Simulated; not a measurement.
The numbers below are computed, except where a source is named.
At3+, configuration [Hg] 6p2.

Level of theory: non-relativistic Kohn-Sham, LB94 model potential, spin-polarised, spherical densities, point nucleus; open shells are filled with parallel spins first (spin-orbit coupling, left out, can overturn this in heavy ions); relativity is left out, which matters for an element this heavy (a radial shooting solver on a logarithmic mesh with Libxc functionals).

Energy parts (eV):
part                   energy
kinetic             579800.07
electron-nucleus  -1375064.74
Hartree             226958.52
(The LB94 potential has no energy functional, so no total or exchange-correlation energy is given.)

Orbitals (lengths in bohr, moments of r in powers of bohr; r(90%) holds 90 % of the orbital's charge):
orbital  occ.  eigenvalue (eV)       <r^4>  r(90%)
1s up       1        -85406.11   4.496e-07  0.0316
1s down     1        -85406.11   4.496e-07  0.0316
2s up       1        -14567.52  0.00007130   0.114
2s down     1        -14567.49  0.00007130   0.114
2p up       3        -14058.52  0.00004436   0.102
2p down     3        -14058.47  0.00004436   0.102
3s up       1        -3570.612    0.002353   0.272
3s down     1        -3570.578    0.002353   0.272
3p up       3        -3324.180    0.002059   0.264
3p down     3        -3324.141    0.002059   0.264
3d up       5        -2862.345    0.001341   0.238
3d down     5        -2862.312    0.001341   0.238
4s up       1        -856.6271     0.04935   0.580
4s down     1        -856.5920     0.04936   0.580
4p up       3        -746.4578     0.05189   0.588
4p down     3        -746.4248     0.05189   0.588
4d up       5        -542.0407     0.05728   0.605
4d down     5        -542.0135     0.05728   0.605
4f up       7        -262.7784     0.07118   0.638
4f down     7        -262.7513     0.07117   0.638
5s up       1        -185.9696       1.055    1.25
5s down     1        -185.8866       1.062    1.25
5p up       3        -146.9869       1.377    1.33
5p down     3        -146.9647       1.390    1.34
5d up       5         -81.7412       2.903    1.61
5d down     5         -81.9359       2.943    1.62
6s up       1         -48.0066       29.79    2.88
6s down     1         -48.4871       28.37    2.84
6p up       2         -38.0165       49.69    3.28
6p down     0         -38.2292       47.01    3.23

The highest occupied level is 6p up at -38.016 eV. The configuration is held as typed, so some empty levels lie below it. For comparison, the ionisation energy in NIST's Atomic Spectra Database is 39.650 eV (semi-empirical). In exact Kohn-Sham theory the highest level is minus the ionisation energy, but local and semilocal functionals leave it too shallow, through self-interaction and a potential that decays too fast; potentials with the right tail come closer. The spin density at the nucleus is -1.161 e/bohr^3 (1s -0.115, 2s 0.103, 3s 0.087, 4s 0.163, 5s 0.432, 6s -1.829). The electron density at the nucleus is 4.421e+05 e/bohr^3. Summed over all electrons, <r^2> = 48.85 bohr^2, which gives a Langevin (diamagnetic) susceptibility term of -38.7 x 10^-6 cm^3/mol. Spin moment in Bohr magnetons: 2.

Timing: the run behind this needed 0.41 s of wall time on one thread (processor not recorded).
